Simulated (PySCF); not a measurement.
Intended: GeO, charge -1, doublet, geometry from GFN2-xTB (a state made from the parent by changing its charge; the spin is typed, not shown lowest) (in this run its highest filled SCF level lies above zero, so its values depend strongly on the basis, on diffuse functions most of all), PBE0/6-31G (PySCF).

PySCF was given this input:
```python
from pyscf import gto, scf, dft

mol = gto.M(
    atom='''
Ge   -0.000000   -0.000000   -0.342039
O     0.000000    0.000000    1.368155
''',
    basis='6-31g',
    spin=1,
    verbose=3,
)

mf = dft.UKS(mol)
mf.xc = 'pbe0'
mf.kernel()
```

What the program printed (banner, timings and long lists left out):

```
Traceback (most recent call last):
  File "input.py", line 3, in <module>
  File "site-packages/pyscf/gto/mole.py", line 119, in M
  File "site-packages/pyscf/gto/mole.py", line 2604, in build
  File "site-packages/pyscf/gto/mole.py", line 2392, in nelec
RuntimeError: Electron number 40 and spin 1 are not consistent
Note mol.spin = 2S = Nalpha - Nbeta, not 2S+1
```

Q: Why isn't this the intended calculation, and what should change?

A: The charge was left out. The run stops with an error: `RuntimeError: Electron number 40 and spin 1 are not consistent`. Mend: charge=-1.
```diff
     basis='6-31g',
+    charge=-1,
     spin=1,
```
The mended run converges to -2151.50325 Eh.
